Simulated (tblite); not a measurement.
Computed values, GFN2-xTB/tblite, gas phase, harmonic and unscaled. Against measured fundamentals such values can be off by several per cent, at times by over 20. Modes of hydrogen on phosphorus and silicon can be 10 to 20 % off. One conformer each. Thermal functions are those of the rigid rotor and harmonic oscillator, without mixing of conformers.

Question: Order these by their zero-point energy, highest first (kJ/mol).
A. `CN[Si@@]1(P)C[SiH2][SiH2][SiH2]1`
B. `FC(F)C([SiH3])([SiH3])[SiH3]`
C. `N#CCC1=C[SiH2]CCO1`
D. `N#C/C=C/C(=O)CC[SiH3]`
E. `C#C[C@H](/C=C\[SiH3])NC=O`
F. `C=CC[C@@]1(C(=C)C)C[SiH2]1`
G. `C=CC#C/C=C/CF`

Answer: F (495.5), A (387.2), C (350.8), D (336.2), E (332.9), G (293.4), B (264.6).

```
                          SMILES  atoms  mass (u)  symmetry number  modes under 300 cm⁻¹  ZPE (kJ/mol)  S translation (J/(mol K))  S rotation  S vibration      S     Cp
      C=CC[C@@]1(C(=C)C)C[SiH2]1     23    138.09                1                     8         495.5                      162.0       119.0         97.4  378.4  137.4
CN[Si@@]1(P)C[SiH2][SiH2][SiH2]1     22    194.99                1                    12         387.2                      166.3       125.9        148.8  441.1  186.4
              N#CCC1=C[SiH2]CCO1     18    139.05                1                     6         350.8                      162.1       118.8         74.2  355.1  115.2
           N#C/C=C/C(=O)CC[SiH3]     18    139.05                1                     9         336.2                      162.1       121.1        108.5  391.7  130.9
       C#C[C@H](/C=C\[SiH3])NC=O     18    139.05                1                     9         332.9                      162.1       120.6        105.6  388.3  134.9
                   C=CC#C/C=C/CF     15    110.05                1                     7         293.4                      159.2       116.9         82.2  358.3  108.0
    FC(F)C([SiH3])([SiH3])[SiH3]     17    156.01                1                     9         264.6                      163.5       118.4         92.4  374.3  143.2
```

Entropies and Cp are for 200 K and 1 bar.

Cost: 7 timed runs behind this (GFN2-xTB harmonic vibrations; inputs of 15 to 23 atoms) took 0.62 to 1.9 s of wall time each (median 1.2 s), on one thread of various Arm Neoverse and Intel Xeon processors. The hosts were shared with other jobs.
